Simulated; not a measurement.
`C[CH2][Al]([CH3])[CH3]` + H₂O → `[CH3][Al]([CH3])[OH]` + ethane at 298.15 K and 1 bar (formal hydrolysis of the Al–C bond).

Isolated molecules relaxed with PBE0-D4/def2-TZVP; ΔE leaves out vibrations. CBS: MP2 limit from def2 TZ/QZ plus the TZ coupled-cluster correction, frozen cores. This one scheme is used for every species. One conformer a species, not always the lowest.

```tsv
species	CCSD(T)/CBS energy (Eh)	H − E (kJ/mol)	S (J/(mol·K))
`C[CH2][Al]([CH3])[CH3]`	-400.86736	382.2	422.1
H₂O	-76.37941	66.4	188.7
`[CH3][Al]([CH3])[OH]`	-397.58789	244.7	364.6
`CC`	-79.71954	207.7	227.7
```

H − E and S are ideal-gas, rigid-rotor, harmonic terms from PBE0-D4/def2-TZVP, for one conformer and one mirror image of each species. 1 Eh = 2625.50 kJ/mol, R = 8.31446 J/(mol·K).

Problem. By hand: ΔE, ΔH, ΔS and ΔG.

Solution. ΔE = (-397.58789) + (-79.71954) − (-400.86736) − (-76.37941) = -0.06066 Eh = -159.3 kJ/mol. Δ(H − E) = 244.7 + 207.7 − 382.2 − 66.4 = 3.8, so ΔH = -155.5 kJ/mol. ΔS = 364.6 + 227.7 − 422.1 − 188.7 = -18.5 J/(mol·K). ΔG = -155.5 − 298.15 × (-18.5)/1000 = -150.0 kJ/mol.

Problem. By hand: the equilibrium constant, and the temperature at which ΔG would vanish if ΔH and ΔS stayed fixed.

Solution. log₁₀ K = −ΔG/(RT ln 10) = 26.3. ΔG = 0 at ΔH/ΔS = 8405 K, far beyond where these terms or the molecules hold.

ΔH outweighs TΔS. A doubt of 5 kJ/mol in ΔE shifts log₁₀ K by 0.9 here. Other conformers and mirror images would add mixing entropy, several J/(mol·K) or more a flexible species. Modes under 60 cm⁻¹, often nearly free rotors, make the harmonic entropy too high. These are equilibria of isolated gas molecules and say nothing of rates. Largest T1 diagnostic: 0.011 (customary marks: 0.02 for closed shells, 0.045 for open ones).

Wall-clock times of runs on species here (3 to 16 atoms): PBE0-D4/def2-TZVP relaxation (4 runs), 0.8 s to 1.9 min each; PBE0-D4/def2-TZVP vibrational analysis (4 runs), 0.8 s to 4.8 min each. They ran on 2 to 4 threads of Arm Neoverse V1 (where recorded). Some hosts were shared, and the program was a development build.
